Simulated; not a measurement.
Start from `[CH3][Ga]([NH2])[CH2]F` and change one atom or group to get `[CH3][Ga]([SH])[CH2]F`.

PBE0-D4/def2-TZVP geometries, multiplicity 1. Each molecule was computed in one conformer, which needn't be the lowest.

Scalar relativity is left out up to krypton.

```csv
property,`[CH3][Ga]([NH2])[CH2]F`
HOMO–LUMO gap (PBE0/def2-TZVPP) / eV,7.20
size of the dipole moment (B3LYP/def2-TZVPP) / D,2.17
HOMO energy (B3LYP/def2-TZVPP) / eV,-7.04
HOMO–LUMO gap (B3LYP/def2-TZVPP) / eV,6.69
size of the dipole moment (PBE/def2-TZVPP) / D,2.10
HOMO energy (ωB97M-V/def2-TZVPP) / eV,-9.68
```

(1) Give the same properties after the change, and the shifts. (An estimate is asked.)

Answers

(1) Computed: 
```
                                        property  `[CH3][Ga]([SH])[CH2]F`  shift
            HOMO–LUMO gap (PBE0/def2-TZVPP) / eV                     6.71  -0.49
size of the dipole moment (B3LYP/def2-TZVPP) / D                     1.07  -1.10
             HOMO energy (B3LYP/def2-TZVPP) / eV                    -7.33  -0.29
           HOMO–LUMO gap (B3LYP/def2-TZVPP) / eV                     6.20  -0.49
  size of the dipole moment (PBE/def2-TZVPP) / D                     1.03  -1.07
           HOMO energy (ωB97M-V/def2-TZVPP) / eV                    -9.79  -0.11
```

With PBE0 the HOMO falls by 0.32 eV and the LUMO falls by 0.80 eV, so the gap narrows by about 0.48 eV. PBE moves the HOMO by -0.48 eV and ωB97M-V by -0.11 eV. Dipoles are sizes alone; their direction can turn.

B3LYP here is the variant with VWN-RPA as its local correlation; programs differ in this.

Positive LUMOs are unbound, so they and the gaps depend on the basis.

Wall times of runs on species here (11 to 12 atoms): PBE0-D4/def2-TZVPP single point (2 runs), 3.7 to 3.9 s each; wB97M-V/def2-TZVPP single point (2 runs), 14 s each; PBE0-D4/def2-TZVP relaxation (2 runs), 32 to 47 s each. They ran on 4 threads of Arm Neoverse V2. The hosts were shared, so the times are rough. The program was a development build.
